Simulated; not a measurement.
Saddle point of CH$_{10}$F$_{2}$O$_{2}$Si$_{2}$, singlet (CH₆F₂Si₂ ([CH3][Si]([F])([F])[SiH3]) + H₂O + H₂O → CH₄F₂OSi ([CH3][Si]([OH])([F])[F]) + SiH₄ + H₂O; bonds formed: Si1–O7, Si2–H8, H6–O9; bonds broken: Si1–Si2, H6–O7, H8–O9), PBE0-D4/def2-TZVP structure:

Si1  (-0.429, 0.584, 0.055)
Si2  (1.584, -0.385, -1.210)
F3  (-1.949, 0.283, -0.437)
F4  (-0.075, 1.670, -1.136)
C5  (-0.303, 1.792, 1.470)
H6  (-0.783, -1.933, 0.107)
O7  (-0.323, -0.882, 1.062)
H8  (-0.087, -1.298, -1.127)
O9  (-0.825, -2.213, -0.893)
H10  (2.233, -1.719, -1.034)
H11  (2.306, 0.535, -0.281)
H12  (1.778, 0.085, -2.603)
H13  (-0.877, 1.483, 2.347)
H14  (-0.646, 2.778, 1.155)
H15  (0.742, 1.890, 1.778)
H16  (-0.654, -0.756, 1.955)
H17  (-1.691, -1.915, -1.208)
(Å)

Energies are electronic, without zero-point energy. Barriers and step energies count from the start structure reached by relaxing down the imaginary mode; all methods use the PBE0-D4 structures, on which another method's saddle can fall below an end. Program: an electronic-structure code. Basis: def2-TZVPP, with def2-QZVPP for the basis limit. Cores are frozen in the correlated methods. B3LYP uses VWN-RPA correlation. Extrapolation: Hartree–Fock as exp(−7.88 √X), correlation as X^−2.97.

```csv
method,barrier (kJ/mol),step energy (kJ/mol)
SPW92,93.2,-75.6
PBE-D4,?,-79.5
BLYP-D4,179.7,-94.6
r2SCAN-D4,157.4,-102.1
B97M-V,180.2,-107.0
PBE0-D4,174.0,-89.8
B3LYP-D4,195.2,-101.6
r2SCAN0-D4,176.5,-106.3
BHLYP-D4,222.5,-111.6
CAM-B3LYP-D4,?,-107.5
wB97X-V,194.1,-102.7
wB97M-V,184.6,-107.8
B2PLYP,199.8,-111.1
PBE-QIDH,?,-104.8
RPA on PBE,196.5,-111.1
HF,299.7,-140.7
MP2,189.7,-114.1
CCSD,216.6,-114.2
CCSD(T),198.5,-109.6
```

Q: Fill in the withheld barriers. (Judge from chemistry; the value comes from the calculation.)

A: By the calculation: CAM-B3LYP-D4 195.9; PBE-QIDH 187.7; PBE-D4 151.4 kJ/mol. Each is the energy of the saddle less that of the start structure, by the same method.

For comparison, the barrier by CCSD(T) at an estimated basis limit (MP2 extrapolated from triple and quadruple zeta, plus CCSD(T) − MP2 in triple zeta) is 198.2 kJ/mol.

No T1 diagnostic of these runs exceeds 0.013.

Labels in which every atom is bracketed show which atoms are joined, not bond orders.

For scale, one of the runs: CCSD(T)/def2-TZVPP, 379 basis functions, launched by `dft run in.yaml --threads 4 --pin off --events-out ev --progress --plain --max-ram 46080MiB --backend cuda --devices 0, --max-vram 37GiB`. The run took 17 s on 4 CPU threads of an AMD EPYC 7R13 and a share of one NVIDIA H100 (shared host), with 0.91 GiB of host memory at its peak.
